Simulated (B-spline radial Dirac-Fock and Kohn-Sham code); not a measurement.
Bk⁴⁶⁺: L3-M45M45 lines in intermediate coupling

System: berkelium as Bk⁴⁶⁺, configuration [Kr] 4d10 4f5.

These are calculated numbers from a radial atomic solver; the model is Dirac-Fock (average of configuration) total-energy differences with a finite nucleus, the Breit interaction including its frequency dependence, and self-energy and vacuum-polarisation corrections. The two-hole levels come from diagonalising the Coulomb interaction among the jj configurations; intensities are independent-particle Coulomb rates. Kinetic energies are from the vacuum level. Correlation and solid-state effects are left out. Open outer shells are spectators and are not coupled to the holes.

```
kinetic energy (eV)  J  leading jj holes (weight)  leading LS term (weight)  intensity (%)
             8553.2  0                M4M4 (1.00)                ³P0 (0.55)            0.5
             8586.0  2                M4M4 (1.00)                ³F2 (0.64)            2.7
             8803.8  4                M4M5 (1.00)                ¹G4 (0.83)           47.2
             8804.9  1                M4M5 (1.00)                ³P1 (1.00)            0.5
             8811.1  2                M4M5 (1.00)                ³P2 (0.51)            6.1
             8824.6  3                M4M5 (1.00)                ³F3 (1.00)            8.0
             9011.5  0                M5M5 (1.00)                ¹S0 (0.55)            1.5
             9039.7  2                M5M5 (1.00)                ¹D2 (0.49)            7.8
             9051.4  4                M5M5 (1.00)                ³F4 (0.83)           25.8
```

The strongest line, by its leading LS label ¹G4, lies at 8803.8 eV. The mean weight of the leading component is 1.00 in jj and 0.71 in LS coupling, so jj labels describe these levels better.
